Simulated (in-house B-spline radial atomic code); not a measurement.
Binding energies in Pa²⁺

NIST's tabulated ground configuration is [Rn] 5f2 6d1; each binding energy is the energy of the ion with one electron taken from that subshell, relaxed, less that of the parent. Method: Dirac-Kohn-Sham B3LYP, spherical fractional occupations, Fermi nucleus of rms radius 5.69952 fm. Calculated with a radial B-spline atomic code at the basis-set limit. Energies include first-order Breit, QED and recoil terms.

Caution: exact exchange at fractional occupations of open shells leaves self-interaction of up to several eV.

| subshell | X-ray name | binding energy (eV) | -ε (eV) | relaxation (eV) |
| --- | --- | --- | --- | --- |
| 1s | K | 112850 | 112799.3 | -680.9 |
| 2s | L1 | 21058.7 | 21029.2 | -125.1 |
| 2p1/2 | L2 | 20354.3 | 20282.3 | -165.4 |
| 2p3/2 | L3 | 16740.7 | 16656.0 | -138.2 |
| 3s | M1 | 5330.4 | 5314.5 | -36.4 |
| 3p1/2 | M2 | 4991.7 | 4971.5 | -39.7 |
| 3p3/2 | M3 | 4163.6 | 4136.7 | -37.4 |
| 3d3/2 | M4 | 3624 | 3585.7 | -45.5 |
| 3d5/2 | M5 | 3455.6 | 3415.6 | -44.9 |
| 4s | N1 | 1374 | 1362.5 | -16.4 |
| 4p1/2 | N2 | 1219.6 | 1207.6 | -16.5 |
| 4p3/2 | N3 | 1005.1 | 990.6 | -16.6 |
| 4d3/2 | N4 | 757 | 741.4 | -16.7 |
| 4d5/2 | N5 | 717.6 | 701.3 | -16.8 |
| 4f5/2 | N6 | 391.4 | 373.7 | -17.4 |
| 4f7/2 | N7 | 381.4 | 363.4 | -17.4 |
| 5s | O1 | 320.8 | 313.2 | -8.7 |
| 5p1/2 | O2 | 260.5 | 253.0 | -8.4 |
| 5p3/2 | O3 | 210.6 | 202.4 | -8.5 |
| 5d3/2 | O4 | 121.2 | 113.4 | -7.8 |
| 5d5/2 | O5 | 113.8 | 105.9 | -7.9 |
| 6s | P1 | 65.89 | 60.80 | -5.30 |
| 6p1/2 | P2 | 47.9 | 43.09 | -4.95 |
| 6p3/2 | P3 | 39.45 | 34.61 | -4.88 |
| 5f | - | 19.8 | 13.82 | -5.87 |
| 6d | - | 17.28 | 13.51 | -3.76 |

Relaxation = -ε minus the binding energy without Breit, QED and recoil terms. With a density functional, K lines can miss by some tenths of a per cent, more in light atoms. For a density functional the relaxation so defined is negative, because -ε of a Kohn-Sham level is smaller than the binding energy.

Emission lines follow as differences of binding energies, with λ = 12398.42 eV·Å / E:

```json
{"line": "K-L3", "holes": "1s → 2p3/2", "energy (eV)": "96109.0", "wavelength (Å)": "0.129"}
{"line": "K-L2", "holes": "1s → 2p1/2", "energy (eV)": "92495.4", "wavelength (Å)": "0.13404"}
{"line": "K-M3", "holes": "1s → 3p3/2", "energy (eV)": "108686.1", "wavelength (Å)": "0.11408"}
{"line": "L3-M5", "holes": "2p3/2 → 3d5/2", "energy (eV)": "13285.1", "wavelength (Å)": "0.93326"}
{"line": "L2-M4", "holes": "2p1/2 → 3d3/2", "energy (eV)": "16730.3", "wavelength (Å)": "0.74108"}
{"line": "L1-M3", "holes": "2s → 3p3/2", "energy (eV)": "16895.1", "wavelength (Å)": "0.73385"}
{"line": "L3-M1", "holes": "2p3/2 → 3s", "energy (eV)": "11410.3", "wavelength (Å)": "1.0866"}
{"line": "L2-N4", "holes": "2p1/2 → 4d3/2", "energy (eV)": "19597.3", "wavelength (Å)": "0.63266"}
{"line": "M5-N7", "holes": "3d5/2 → 4f7/2", "energy (eV)": "3074.2", "wavelength (Å)": "4.0331"}
{"line": "M4-N6", "holes": "3d3/2 → 4f5/2", "energy (eV)": "3232.6", "wavelength (Å)": "3.8354"}
```

**Question.** What screening constant σ does Moseley's law, E = (3/4)·13.6057 eV·(Z - σ)², need for K-L3?

**Answer.** σ = -6.05.

Moseley's non-relativistic formula needs a falling, then negative, screening constant for heavy elements, because relativity binds the 1s electron more strongly than the formula allows.

**Question.** What does it cost to remove both a 6s and a 6p3/2 electron?

**Answer.** 116.79 eV, which is 11.45 eV more than the two single binding energies together.

**Question.** What does it cost to remove both a 2p1/2 and a 3p3/2 electron?

**Answer.** 24642 eV, which is 124.5 eV more than the two single binding energies together.

**Question.** What does it cost to remove both a 3p1/2 and a 4f7/2 electron?

**Answer.** 5418.3 eV, which is 45.29 eV more than the two single binding energies together.

Cost: 40 timed runs behind this took 1.7 to 2.4 s of wall time each (median 2 s), on one thread (processor not recorded).
